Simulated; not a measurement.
Program: an electronic-structure code.

Input:

```yaml
crystal:
  periodic: [false, false, false]
  atoms:
    - { symbol: C, position_ang: [-0.270254, 0.953779, 0.145615] }
    - { symbol: B, position_ang: [-1.229855, -0.224189, 0.072864] }
    - { symbol: C, position_ang: [0.651441, -0.252346, 0.155929] }
    - { symbol: S, position_ang: [-1.195285, -1.856783, 0.0212] }
    - { symbol: H, position_ang: [-0.205101, 1.588675, -0.72305] }
    - { symbol: H, position_ang: [-0.353323, 1.511618, 1.091961] }
    - { symbol: H, position_ang: [1.126009, -0.508673, -0.783623] }
    - { symbol: H, position_ang: [1.048962, -0.619454, 1.095489] }
total_charge: 1
basis:
  gaussian: { orbitals: cc-pVDZ }
hamiltonian:
  xc: b3lyp
  dispersion: d4
md:
  timestep: 10.0
  n_steps: 25
  ensemble: nvt_nose_hoover
  temperature: 1000.0
  initial_velocities: maxwell_boltzmann
  seed: 323975
  nose_hoover: { tau: 20.0, chain_length: 5 }
  masses: [{ species: H, mass: 2.014 }]
```

Run as:

```bash
$ dft run input.yaml --threads 1 --pin off --max-ram 2048MiB --backend cpu --events-out ev --progress --plain --runs-dir out
```

Question: What happens when this is run, and what is wrong with the input?

Answer: The time step is many times too long. The program accepted the input, but its numbers aren't properties of this system. The run was cut off at its time limit.

```
md step     0: t =     0.00 fs  T =  1000.0 K  F+E_penalty+E_count = -13642.89797846 eV  E_kin = 0.775560 eV  conserved = -13642.12241847 eV  (27 SCF iters)
[... lines left out ...]
Error: SIGTERM received: run cancelled behind 376 evaluations of the mean field
```

Cost: the B3LYP-D4/cc-pVDZ dynamics run behind this (8 atoms in its input) was stopped at its time limit after 90 s of wall time on one thread of Arm Neoverse V1, with a peak memory of 0.17 GiB. The host was shared with other jobs. The program was a development build.
